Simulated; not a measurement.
Results of a calculation; reference values are marked as such.
Bk87+, 10 electrons, occupied as [He] 2s1.75 2p6 3s0.25 (fractional occupations, a model configuration). Level of theory: Dirac Kohn-Sham, exchange-only PBE, spin-unpolarised, spherical densities, point nucleus (a radial shooting solver on a logarithmic mesh with Libxc functionals).

Radial electron density D(r) = 4 pi r^2 rho(r):

```
   r/bohr * D(r) (the largest magnitude, 147, reaches the edge; | marks zero)
0.0007122 |      *
0.0008839 |        *
 0.001088 |           *
 0.001351 |               *
 0.001676 |                   *
 0.002081 |                        *
 0.002562 |                              *
 0.003179 |                                    *
 0.003946 |                                          *
 0.004858 |                                                *
 0.006029 |                                                    *
 0.007483 |                                                      *
 0.009213 |                                                     *
  0.01143 |                                                  *
  0.01419 |                                              *
  0.01761 |                                           *
  0.02169 |                                            *
  0.02691 |                                                *
   0.0334 |                                                     *
  0.04113 |                                                      *
  0.05104 |                                              *
  0.06335 |                                *
  0.07799 |                 *
   0.0968 |      *
   0.1201 |  *
   0.1491 |*
   0.1836 *
   0.2278 *
   0.2828 *
   0.3482 *
```

D(r) has 2 maxima, at r = 0.00779, 0.0380 bohr, and minima at 0.0189 bohr, inside which lie 2.21 electrons.

The calculation behind this took 0.05 s of wall time on one thread (processor not recorded).
